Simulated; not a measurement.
Molecule: CHNO, net charge 0, triplet state. SMILES of the parent species: N=C=O
Geometry from a B3LYP-D3(BJ)/def2-TZVP optimisation:
```
C
O 1 1.1921
N 1 1.3863 2 122.13
H 3 1.0258 1 109.05 2 -133.91
```
Charge 0, spin multiplicity 3.

Parts of the frozen-core correlation energy in cc-pVDZ (hartree). Frozen orbitals: 3; correlated occupied orbitals by spin: 9 and 7; virtual: 35 and 37.

| term | value |
|---|---|
| reference (HF) | -167.67988 |
| MP2 opposite-spin | -0.30333 |
| MP2 same-spin | -0.11377 |
| CCSD correlation | -0.44158 |
| (T) | -0.01535 |
| CCSDT minus CCSD(T) | -0.00131 |
| T1 diagnostic | 0.026 |
| largest doubles amplitude | 0.058 |
| <S^2> of the reference | 2.054 |
